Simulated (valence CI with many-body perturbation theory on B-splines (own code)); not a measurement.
Energy levels of Es²⁶⁺

Method: relativistic CI+MBPT: five valence electrons over a frozen Dirac-Fock core [Xe] 4f14, a basis of 7 s, 7 p, 8 d, 6 f, 4 g, 1 h functions for each j, with the one-electron correlation potential Σ1 (screened to all orders), the two-electron term Σ2, the three-electron term Σ3, Breit, model QED; selected single and double excitations, second order for the rest, scaled by the run's own slope (own B-spline code, finite nucleus).

The last digits are not significant, and no measured levels were compared; by estimate large intervals hold to a few tenths of a per cent, small ones and those within an open d or f shell to about a per cent. Among the levels kept, up to 460 cm⁻¹ of a level comes from second order outside the variational space, and about a tenth of that is noise between levels of different J, which matters for small intervals. Excitations out of the core, of the other parity, are not computed and may begin above about 94.8 eV (a cautious bound); beyond it only levels of the ground parity were kept, without lifetimes.

Levels 1 to 45 of 46, with energies above the lowest level, (5d3/2^4 5d5/2) J=5/2. "Leading %" is the weight of the configuration and term that name the level; weights of strongly mixed levels are sums over their largest components and can fall short. In the jj column 3d3/2^4 stands for four electrons in 3d with j = 3/2. Lifetimes count E1, E2, E3, M1 and M2 decay at the calculated energies, and are blank where another channel may lead or the interval is too uncertain; long ones can be off by a factor of two.

```tsv
No.	Configuration	Term	J	E (eV)	Leading %	Leading jj	Lifetime
1	5d⁵	⁴P	5/2	0.00	25	5d3/2^4 5d5/2 (96 %)	
2	5d⁵	⁶S	5/2	13.75	35	5d3/2^3 5d5/2^2 (94 %)	21.8 μs
3	5d⁵	⁴G	7/2	16.75	32	5d3/2^3 5d5/2^2 (99 %)	43.2 μs
4	5d⁵	⁴D	3/2	17.11	40	5d3/2^3 5d5/2^2 (98 %)	19.5 μs
5	5d⁵	²H	11/2	17.49	44	5d3/2^3 5d5/2^2 (99 %)	
6	5d⁵	²G	9/2	18.51	32	5d3/2^3 5d5/2^2 (97 %)	13.6 ms
7	5d⁵	²D	5/2	19.28	33	5d3/2^3 5d5/2^2 (95 %)	579 μs
8	5d⁵	⁴P	1/2	20.04	40	5d3/2^3 5d5/2^2 (93 %)	2.46 ms
9	5d⁵	²F	7/2	20.40	40	5d3/2^3 5d5/2^2 (98 %)	944 μs
10	5d⁵	²D	3/2	24.48	61	5d3/2^3 5d5/2^2 (92 %)	173 μs
11	5d⁵	⁶S	5/2	30.33	34	5d3/2^2 5d5/2^3 (93 %)	9.99 μs
12	5d⁵	⁴D	7/2	32.48	52	5d3/2^2 5d5/2^3 (99 %)	18.0 μs
13	5d⁵	²I	11/2	32.99	49	5d3/2^2 5d5/2^3 (99 %)	26.7 μs
14	5d⁵	⁴G	9/2	33.31	62	5d3/2^2 5d5/2^3 (97 %)	26.9 μs
15	5d⁵	⁴D	1/2	34.03	77	5d3/2^2 5d5/2^3 (98 %)	14.5 μs
16	5d⁵	²I	13/2	34.57	100	5d3/2^2 5d5/2^3 (100 %)	129 μs
17	5d⁵	⁴P	3/2	34.69	53	5d3/2^2 5d5/2^3 (98 %)	10.1 μs
18	5d⁵	²F	5/2	34.89	42	5d3/2^2 5d5/2^3 (97 %)	18.4 μs
19	5d⁵	²H	9/2	36.55	52	5d3/2^2 5d5/2^3 (99 %)	15.1 μs
20	5d⁵	²G	7/2	36.95	61	5d3/2^2 5d5/2^3 (99 %)	50.9 μs
21	5d⁵	⁴F	5/2	37.23	64	5d3/2^2 5d5/2^3 (98 %)	14.7 μs
22	5d⁵	²D	3/2	37.41	84	5d3/2^2 5d5/2^3 (92 %)	36.2 μs
23	5d⁵	⁴P	1/2	38.79	45	5d3/2^2 5d5/2^3 (88 %)	19.3 μs
24	5d⁵	²G	7/2	39.09	47	5d3/2^2 5d5/2^3 (97 %)	27.6 μs
25	5d⁵	²G	9/2	41.12	79	5d3/2^2 5d5/2^3 (98 %)	49.5 μs
26	5d⁵	²P	3/2	44.38	74	5d3/2^2 5d5/2^3 (97 %)	45.5 μs
27	5d⁵	²D	5/2	45.43	78	5d3/2^2 5d5/2^3 (93 %)	25.2 μs
28	5d⁵	⁴P	5/2	49.57	34	5d3/2 5d5/2^4 (95 %)	6.28 μs
29	5d⁵	²F	7/2	51.82	29	5d3/2 5d5/2^4 (99 %)	9.17 μs
30	5d⁵	⁴D	3/2	52.42	30	5d3/2 5d5/2^4 (98 %)	7.38 μs
31	5d⁵	²H	11/2	52.61	55	5d3/2 5d5/2^4 (99 %)	11.5 μs
32	5d⁵	²G	9/2	54.01	52	5d3/2 5d5/2^4 (97 %)	12.9 μs
33	5d⁵	²D	5/2	55.07	60	5d3/2 5d5/2^4 (94 %)	11.5 μs
34	5d⁵	²G	7/2	55.79	52	5d3/2 5d5/2^4 (97 %)	12.8 μs
35	5d⁵	²P	1/2	57.33	48	5d3/2 5d5/2^4 (93 %)	12.5 μs
36	5d⁵	²D	3/2	61.42	74	5d3/2 5d5/2^4 (96 %)	9.41 μs
37	5d⁵	²D	5/2	70.87	39	5d5/2^5 (96 %)	5.26 μs
38	5d⁴6s	⁴P	1/2	158.73	44	5d3/2^4 6s (97 %)	
39	5d⁴6s	⁶D	3/2	173.16	50	5d3/2^3 5d5/2 6s (97 %)	
40	5d⁴6s	⁴D	1/2	174.75	34	5d3/2^3 5d5/2 6s (97 %)	
41	5d⁴6s	⁴F	9/2	176.80	30	5d3/2^3 5d5/2 6s (98 %)	
42	5d⁴6s	⁶D	5/2	176.81	34	5d3/2^3 5d5/2 6s (93 %)	
43	5d⁴6s	⁴F	7/2	177.07	20	5d3/2^3 5d5/2 6s (97 %)	
44	5d⁴6s	⁴D	3/2	178.21	36	5d3/2^3 5d5/2 6s (96 %)	
45	5d⁴6s	²F	7/2	178.35	26	5d3/2^3 5d5/2 6s (96 %)
```

The ionisation energy to 5d⁴ ³P0 of the next ion comes out as 739.05 eV (NIST: 738 ± 4 eV (theoretical)). All 46 levels together are meant to be complete up to 94.77 eV.

Run time: the calculation behind this took 39 min on one thread of Arm Neoverse N1. The host was shared, so the time is rough.
